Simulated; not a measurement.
Results of a calculation; reference values are marked as such.
Pa II, configuration [Rn] 5f2.5 7s1.5 (fractional occupations, a model configuration). Level of theory: Dirac Kohn-Sham, PBEsol, spin-unpolarised, spherical densities, point nucleus; open shells are shared between the two j in proportion to 2j + 1 (a radial shooting solver on a logarithmic mesh with Libxc functionals).

Unscreened Slater integrals over Kohn-Sham orbitals (eV). Large and small components are both included.

\begin{tabular}{lr}
integral & value \\ \hline
F0(5f7/2,5f7/2) & 15.142 \\
F2(5f7/2,5f7/2) & 7.2156 \\
F4(5f7/2,5f7/2) & 4.6028 \\
F6(5f7/2,5f7/2) & 3.3403 \\
F0(5f7/2,5f5/2) & 15.402 \\
F2(5f7/2,5f5/2) & 7.3555 \\
F4(5f7/2,5f5/2) & 4.6970 \\
G2(5f7/2,5f5/2) & 7.3486 \\
G4(5f7/2,5f5/2) & 4.6936 \\
G6(5f7/2,5f5/2) & 3.4080 \\
F0(5f7/2,7s1/2) & 7.8543 \\
G3(5f7/2,7s1/2) & 0.77522 \\
F0(5f7/2,6p3/2) & 13.444 \\
F2(5f7/2,6p3/2) & 6.2525 \\
G2(5f7/2,6p3/2) & 4.7164 \\
G4(5f7/2,6p3/2) & 3.3644 \\
F0(5f5/2,5f5/2) & 15.673 \\
F2(5f5/2,5f5/2) & 7.5077 \\
F4(5f5/2,5f5/2) & 4.8006 \\
F0(5f5/2,7s1/2) & 7.8904 \\
G3(5f5/2,7s1/2) & 0.71876 \\
F0(5f5/2,6p3/2) & 13.613 \\
F2(5f5/2,6p3/2) & 6.2693 \\
G2(5f5/2,6p3/2) & 4.6309 \\
G4(5f5/2,6p3/2) & 3.3203 \\
F0(7s1/2,7s1/2) & 6.3782 \\
F0(7s1/2,6p3/2) & 7.7204 \\
G1(7s1/2,6p3/2) & 0.93962 \\
F0(6p3/2,6p3/2) & 12.611 \\
F2(6p3/2,6p3/2) & 6.8842 \\
\end{tabular}

The calculation behind this took 0.31 s of wall time on one thread (processor not recorded).
